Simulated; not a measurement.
Reactions of CH4AlNO2 (`[NH2][Al]([OH])[CH]=O`).

Computed with an electronic-structure code on PBE0-D4/def2-TZVP structures; ΔE is electronic, products minus reactants. CCSD(T)/CBS adds triple-zeta CCSD(T) − MP2 to the extrapolated MP2 energy (def2 sets, frozen cores). This one scheme is used for every species, atoms too. No spin–orbit coupling; open shells (•) take unrestricted orbitals. Spin–orbit coupling would lower the free atoms: a little for Al, C, O. Each species was taken in one conformer, which may not be the lowest.

Question: Order these by ΔE at CCSD(T)/CBS, lowest first. (Estimate.)
A. `[NH2][Al]([OH])[CH]=O` + NH₃ → `[NH2][Al]([NH2])[OH]` + `C=O`
B. `[NH2][Al]([OH])[CH]=O` → Al• + C• + 4 H• + N• + 2 O•
C. `[NH2][Al]([OH])[CH]=O` + `[NH2][AlH][NH2]` → `[NH2][Al]([NH2])[OH]` + `[NH2][AlH][CH]=O`
D. `[NH2][Al]([OH])[CH]=O` + H₂S → `[NH2][Al]([OH])[SH]` + `C=O`

Answer: D (-1.30 eV), A (-1.00 eV), C (+0.08 eV), B (+36.03 eV).

Largest T1 diagnostic: 0.018, for Al•.

Wall-clock times of runs on species here: PBE0-D4/def2-TZVP vibrational analysis (8 runs), 2.9 s to 3 min each. They ran on 2 to 4 threads of various AMD EPYC, Arm Neoverse and Intel Xeon processors (where recorded). Some shared hosts; development build.
